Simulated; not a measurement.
`N[CH]([SiH3])[SnH3]` + `[CH3][Mg][OH]` → `[CH3][Mg][O][SiH3]` + `N[CH2][SnH3]`  (ligand exchange at the Si–C bond)

Isolated molecules relaxed with PBE0-D4/def2-TZVP; ΔE leaves out vibrations. CBS: MP2 limit from def2 TZ/QZ plus the TZ coupled-cluster correction, frozen cores. Elements past krypton have def2 core potentials. For Mg, Sn outer-core shells are correlated without core-valence functions, which leaves a few kJ/mol of doubt a bond. Each species was taken in one conformer, which may not be the lowest.

```csv
species,HF/def2-QZVPP energy (Eh)
`N[CH]([SiH3])[SnH3]`,-599.85562
`[CH3][Mg][OH]`,-314.76572
`[CH3][Mg][O][SiH3]`,-604.93869
`N[CH2][SnH3]`,-309.74459
```

Question: Work out ΔE.

Answer: ΔE = (-604.93869) + (-309.74459) − (-599.85562) − (-314.76572) = -0.06194 Eh = -162.6 kJ/mol. CCSD(T)/CBS gives -129.5 kJ/mol.

Largest T1 diagnostic among the species: 0.012.

Leaving LDA and LC-ωPBE aside and taking each functional with its dispersion term where it has one, the values, not all of them listed here, spread over 25.0 kJ/mol, from BHLYP-D4 to revPBE-D4. LDA lies +7.2 kJ/mol from PBE without D4. From PBE to PBE0 (25 % exact exchange), in def2-TZVPP and without D4, ΔE moves by −7.1 kJ/mol.

Wall-clock times of runs on species here (7 to 13 atoms): revPBE-D4/def2-TZVPP single point (4 runs), 0.55 to 2.8 s each; PBE0-D4/def2-TZVP vibrational analysis (4 runs), 21 s to 3.7 min each. They ran on 2 to 4 threads of Arm Neoverse V2 (where recorded). Some hosts were shared, so the times are rough. The program was a development build.
